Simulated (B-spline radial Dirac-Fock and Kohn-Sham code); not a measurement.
## X-ray form factors of californium in several charge states

Model: relativistic Hartree-Fock (Dirac-Fock) wave functions, averaged over the configuration. Program: a radial B-spline solver.

Configurations: Cf¹⁸⁺ [Xe] 4f14 5d10 6s2; Cf¹⁹⁺ [Xe] 4f14 5d10 6s1; Cf²⁰⁺ [Xe] 4f14 5d10; Cf²¹⁺ [Xe] 4f14 5d9; Cf²²⁺ [Xe] 4f14 5d8; Cf²⁴⁺ [Xe] 4f14 5d6. The first column is f₀ of Cf¹⁸⁺, the others are differences from it.

```
s (Å⁻¹)   Cf¹⁸⁺  Δ Cf¹⁹⁺  Δ Cf²⁰⁺  Δ Cf²¹⁺  Δ Cf²²⁺  Δ Cf²⁴⁺
      0  80.000   -1.000   -2.000   -3.000   -4.000   -6.000
   0.05  79.704   -0.974   -1.950   -2.936   -3.924   -5.899
    0.1  78.833   -0.900   -1.804   -2.752   -3.702   -5.607
   0.15  77.428   -0.787   -1.580   -2.466   -3.356   -5.146
    0.2  75.557   -0.645   -1.300   -2.106   -2.917   -4.556
   0.25  73.303   -0.491   -0.995   -1.705   -2.423   -3.883
    0.3  70.759   -0.339   -0.692   -1.296   -1.912   -3.174
   0.35  68.021   -0.200   -0.415   -0.911   -1.421   -2.475
    0.4  65.176   -0.085   -0.183   -0.573   -0.977   -1.824
   0.45  62.304   +0.001   -0.008   -0.297   -0.600   -1.248
    0.5  59.468   +0.058   +0.109   -0.089   -0.301   -0.766
    0.6  54.093   +0.093   +0.187   +0.133   +0.068   -0.097
    0.7  49.282   +0.062   +0.127   +0.162   +0.190   +0.222
    0.8  45.092   +0.010   +0.023   +0.097   +0.168   +0.299
    0.9  41.474   -0.030   -0.059   +0.017   +0.093   +0.246
      1  38.338   -0.046   -0.093   -0.037   +0.022   +0.148
    1.1  35.584   -0.042   -0.085   -0.056   -0.023   +0.053
    1.2  33.126   -0.025   -0.052   -0.048   -0.041   -0.019
    1.4  28.856   +0.009   +0.018   -0.009   -0.036   -0.088
    1.6  25.230   +0.020   +0.040   +0.009   -0.024   -0.093
```

Values without a named source are computed, but for edge energies of neutral atoms, which are taken from tables.
